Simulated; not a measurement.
Reactions of CH$_{7}$NOSn (`C[NH][SnH2][OH]`).

Program: an electronic-structure code. Geometries: PBE0-D4/def2-TZVP. ΔE: electronic, gas phase. CCSD(T)/CBS adds triple-zeta CCSD(T) − MP2 to the extrapolated MP2 energy (def2 sets, frozen cores). This one scheme is used for every species. DFT in def2-TZVPP. Elements past krypton have def2 core potentials. For Sn outer-core shells are correlated without core-valence functions, which leaves a few kJ/mol of doubt a bond. One conformer a species, not always the lowest.

```
                                                       reaction  CCSD(T)/CBS(def2) (kJ/mol)
`C[NH][SnH2][OH]` + `N[SiH3]` → `[OH][SnH2][NH][SiH3]` + CH₃NH₂                         -18
           `C[NH][SnH2][OH]` + `FCS` → `[OH][SnH2][F]` + `CNCS`                         -84
          `C[NH][SnH2][OH]` + CH₃NH₂ → `C[NH][SnH2][NH]C` + H₂O                           ?
            `C[NH][SnH2][OH]` + HCl → `[OH][SnH2][Cl]` + CH₃NH₂                           ?
 `C[NH][SnH2][OH]` + `[SiH3]Cl` → `[OH][SnH2][SiH2]Cl` + CH₃NH₂                         -14
                   `C[NH][SnH2][OH]` + H₂ → `C[NH][SnH3]` + H₂O                          13
      `C[NH][SnH2][OH]` + `NC=O` → `O=C[NH][SnH2][OH]` + CH₃NH₂                         -36
```

Task: Fill in the missing values. (Estimate.)

Result: the program gave: `C[NH][SnH2][OH]` + CH₃NH₂ → `C[NH][SnH2][NH]C` + H₂O: +24.9 kJ/mol; `C[NH][SnH2][OH]` + HCl → `[OH][SnH2][Cl]` + CH₃NH₂: -94.9 kJ/mol.

Largest T1 diagnostic: 0.016, for `O=C[NH][SnH2][OH]`.

Wall times of runs on species here (2 to 15 atoms): PBE0-D4/def2-TZVPP single point (17 runs), 0.05 to 4.1 s each on 2 to 4 threads, plus one NVIDIA H100 GPU for one of the runs; PBE0-D4/def2-TZVP vibrational analysis (12 runs), 0.15 s to 2.5 min each on 2 to 4 threads. They ran on various AMD EPYC and Arm Neoverse processors (where recorded). Some hosts and some GPUs were shared, and the program was a development build.
